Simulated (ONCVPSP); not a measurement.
Pseudopotential generation for Sc: ONCV, PBE, scalar-relativistic.

ONCVPSP 4.0.1 was run on this input:

```
# ATOM AND REFERENCE CONFIGURATION
# atsym  z   nc   nv     iexc    psfile
  Sc 21.00    3    4        4      upf
#
#   n    l    f
    1    0    2.00
    2    0    2.00
    2    1    6.00
    3    0    2.00
    3    1    6.00
    3    2    1.00
    4    0    2.00
#
# PSEUDOPOTENTIAL AND OPTIMIZATION
# lmax
    3
#
#   l,   rc,      ep,       ncon, nbas, qcut
    0    1.75    0.00    4    7    8.00
    1    1.00    0.00    4    7    7.10
    2    1.65    0.00    4    9    9.20
    3    1.85    0.22    4    7    5.60
#
# LOCAL POTENTIAL
# lloc, lpopt,  rc(5),   dvloc0
    4    3    0.95    1.00
#
# VANDERBILT-KLEINMAN-BYLANDER PROJECTORs
# l, nproj, debl
    0    2    1.20
    1    1    2.10
    2    2    3.50
    3    1    0.40
#
# MODEL CORE CHARGE
# icmod, fcfact, rcfact
    0    0.00    0.00
#
# LOG DERIVATIVE ANALYSIS
# epsh1, epsh2, depsh
   -4.00    5.00    0.02
#
# OUTPUT GRID
# rlmax, drl
    6.00    0.01
#
# TEST CONFIGURATIONS
# ncnf
    4
# nvcnf
#   n    l    f
    4
    3    0    2.00
    3    1    6.00
    3    2    1.00
    4    0    1.00
#
    4
    3    0    2.00
    3    1    6.00
    3    2    1.00
    4    0    0.00
#
    4
    3    0    2.00
    3    1    6.00
    3    2    0.00
    4    0    0.00
#
    5
    3    0    2.00
    3    1    6.00
    3    2    0.00
    4    0    2.00
    4    1    1.00
#
```

Command:

```bash
oncvpsp.x < Sc.dat > Sc.out
```

Output (shortened: citation, most of the input echo, consistency checks and plot data are left out):

```
ONCVPSP  (Optimized Norm-Conservinng Vanderbilt PSeudopotential)
scalar-relativistic version 4.0.1

#   n    l    f        energy (Ha)
    1    0    2.00    -1.6159673E+02
    2    0    2.00    -1.7431266E+01
    2    1    6.00    -1.4268282E+01
    3    0    2.00    -2.0226482E+00
    3    1    6.00    -1.2356802E+00
    3    2    1.00    -1.1882432E-01
    4    0    2.00    -1.5372740E-01

Reference configufation results
  iterations    25
  all-electron total energy (Ha)   -7.64056381D+02

Begin loop to  construct optimized pseudo wave functions
and semi-local pseudopoentials for all angular momenta

Calculating optimized projector #   1

 for l=   0

    Fraction of norm inside rc  0.938548
    Optimizing pswf for qcut=   8.00 a_B^-1,  ecut=  32.00 Ha
    Residual kinetic energy error=  1.09D-07 Ha

    Energy error per electron        Cutoff
         Ha          eV             Ha
         0.01000     0.27211       12.60
         0.00100     0.02721       18.33
         0.00010     0.00272       22.54
         0.00001     0.00027       25.89

Calculating optimized projector #   2

 for l=   0

    Fraction of norm inside rc  0.044084
    Optimizing pswf for qcut=   8.00 a_B^-1,  ecut=  32.00 Ha
    Residual kinetic energy error=  7.62D-08 Ha

    Energy error per electron        Cutoff
         Ha          eV             Ha
         0.01000     0.27211        4.08
         0.00100     0.02721       15.28
         0.00010     0.00272       21.16
         0.00001     0.00027       25.46

Calculating optimized projector #   1

 for l=   1

    Fraction of norm inside rc  0.400193
    Optimizing pswf for qcut=   7.10 a_B^-1,  ecut=  25.22 Ha
    Residual kinetic energy error=  2.09D-03 Ha

    Energy error per electron        Cutoff
         Ha          eV             Ha
         0.01000     0.27211       12.40
         0.00100     0.02721       33.63
         0.00010     0.00272      121.99
         0.00001     0.00027      146.73

   Wellstate for l =  2  n =  5
     eigenvalue =   3.3812
     asymptotic potential =   3.8812
     half-point radius =  2.8289

Calculating optimized projector #   1

 for l=   2

    Fraction of norm inside rc  0.531855
    Optimizing pswf for qcut=   9.20 a_B^-1,  ecut=  42.32 Ha
    Residual kinetic energy error=  1.87D-06 Ha

    Energy error per electron        Cutoff
         Ha          eV             Ha
         0.01000     0.27211       24.71
         0.00100     0.02721       30.82
         0.00010     0.00272       35.63
         0.00001     0.00027       39.29

Calculating optimized projector #   2

 for l=   2

    Fraction of norm inside rc  0.185783
    Optimizing pswf for qcut=   9.20 a_B^-1,  ecut=  42.32 Ha
    Residual kinetic energy error=  7.68D-05 Ha

    Energy error per electron        Cutoff
         Ha          eV             Ha
         0.01000     0.27211       30.62
         0.00100     0.02721       36.67
         0.00010     0.00272       42.42
         0.00001     0.00027      117.58

   Wellstate for l =  3  n =  4
     eigenvalue =   0.2200
     asymptotic potential =   0.7200
     half-point radius = 11.2479

Calculating optimized projector #   1

 for l=   3

    Fraction of norm inside rc  0.001081
    Optimizing pswf for qcut=   5.59 a_B^-1,  ecut=  15.65 Ha
    Residual kinetic energy error=  1.14D-06 Ha

    Energy error per electron        Cutoff
         Ha          eV             Ha
         0.01000     0.27211        0.78
         0.00100     0.02721        1.85
         0.00010     0.00272        5.64
         0.00001     0.00027       10.77

Construct Vanderbilt / Kleinmman-Bylander projectors

B matrix Hermiticity error, ll=   0
   1   2    1.0325E-04

  Orthonormal projector coefficients  8.7076E+00  1.6371E+00

B matrix Hermiticity error, ll=   2
   1   2   -1.4844E-04

  Orthonormal projector coefficients -3.7738E+00 -1.0820E+00

Pseudoatom total energy  -46.613438

Diagnostic tests using Vanderbilt-Kleinman-Bylander pseudopotentials
  1 or more projectors used as specified by nproj input data

   l    rcore       rmatch      e in        delta e   norm test  slope test

   0   1.7594081   1.8128275  -2.0226482   0.0000009   1.0001005   1.0000947
   0   1.7594081   1.8128275  -0.1537274   0.0000018   1.0000247   1.0000204

   1   1.0026662   1.0331094  -1.2356802  -0.0000137   1.0000028   1.0000941

   2   1.6572452   1.7075628  -0.1188243   0.0000009   1.0000257   1.0000249
   2   1.6572452   1.7075628   3.3811757   0.0000746   1.0001062   1.0001062

   3   1.8567285   1.9131028   0.2200000   0.0000148   1.0000017   1.0000017

 Testing for bound ghosts
   n   l    E NL Schr. Eq   E Basis Diag.   E Cutoff

   1   0       -2.022647       -2.022643     61.37
   2   0       -0.153726       -0.080074     61.37

   2   1       -1.235694       -1.220746    152.30

   3   2       -0.118823       -0.106988    161.17

 Testing for highly-localized positive-energy ghosts
       l    <radius>/rc     E Basis Diag.   E Cutoff

Test configuration 0

   n   l     f        eae           eps        diff
   1   0  2.0000 -161.59672778
   2   0  2.0000  -17.43126625
   2   1  6.0000  -14.26828191
   3   0  2.0000   -2.02264824   -2.02264732    9.18D-07
   3   1  6.0000   -1.23568018   -1.23569393   -1.37D-05
   3   2  1.0000   -0.11882432   -0.11882345    8.71D-07
   4   0  2.0000   -0.15372740   -0.15372556    1.84D-06

    Total energies and differences
      AE_ref= -7.64056381D+02  AE_tst= -7.64056381D+02  dif=  0.00D+00
      PS_ref= -4.66134379D+01  PS_tst= -4.66134379D+01  dif=  7.11D-15
      PSP excitation error= -7.11D-15

Test configuration 1

   n   l     f        eae           eps        diff
   1   0  2.0000 -161.85843306
   2   0  2.0000  -17.68871219
   2   1  6.0000  -14.52609926
   3   0  2.0000   -2.27982166   -2.28005578   -2.34D-04
   3   1  6.0000   -1.49277546   -1.49294943   -1.74D-04
   3   2  1.0000   -0.36630113   -0.36640613   -1.05D-04
   4   0  1.0000   -0.35748841   -0.35748608    2.33D-06

    Total energies and differences
      AE_ref= -7.64056381D+02  AE_tst= -7.63802925D+02  dif=  2.53D-01
      PS_ref= -4.66134379D+01  PS_tst= -4.63599683D+01  dif=  2.53D-01
      PSP excitation error= -1.33D-05

Test configuration 2

   n   l     f        eae           eps        diff
   1   0  2.0000 -162.17493495
   2   0  2.0000  -17.99960394
   2   1  6.0000  -14.83746569
   3   0  2.0000   -2.58722222   -2.58785739   -6.35D-04
   3   1  6.0000   -1.79893168   -1.79936649   -4.35D-04
   3   2  1.0000   -0.65823575   -0.65850491   -2.69D-04

    Total energies and differences
      AE_ref= -7.64056381D+02  AE_tst= -7.63333718D+02  dif=  7.23D-01
      PS_ref= -4.66134379D+01  PS_tst= -4.58907307D+01  dif=  7.23D-01
      PSP excitation error= -4.44D-05

Test configuration 3

psatom: WARNING lschvkbb convergence error n,l,iter=   3   2   4
ea(ii),et,emin,emax -1.294704E-01 -1.424174E-01 -1.424174E-01 -1.424174E-01
run_config: WARNING for fully non-local PS atom, stg. 1
 WARNING no output for configuration 4

Test configuration 4

   n   l     f        eae           eps        diff
   1   0  2.0000 -161.82682438
   2   0  2.0000  -17.69551837
   2   1  6.0000  -14.52943472
   3   0  2.0000   -2.24756669   -2.24511156    2.46D-03
   3   1  6.0000   -1.45025461   -1.44739509    2.86D-03
   4   0  2.0000   -0.21501259   -0.21471794    2.95D-04
   4   1  1.0000   -0.09253902   -0.09275150   -2.12D-04

    Total energies and differences
      AE_ref= -7.64056381D+02  AE_tst= -7.63929075D+02  dif=  1.27D-01
      PS_ref= -4.66134379D+01  PS_tst= -4.64876663D+01  dif=  1.26D-01
      PSP excitation error=  1.53D-03
```

The run took about 3.4 s on one core of a shared server CPU.
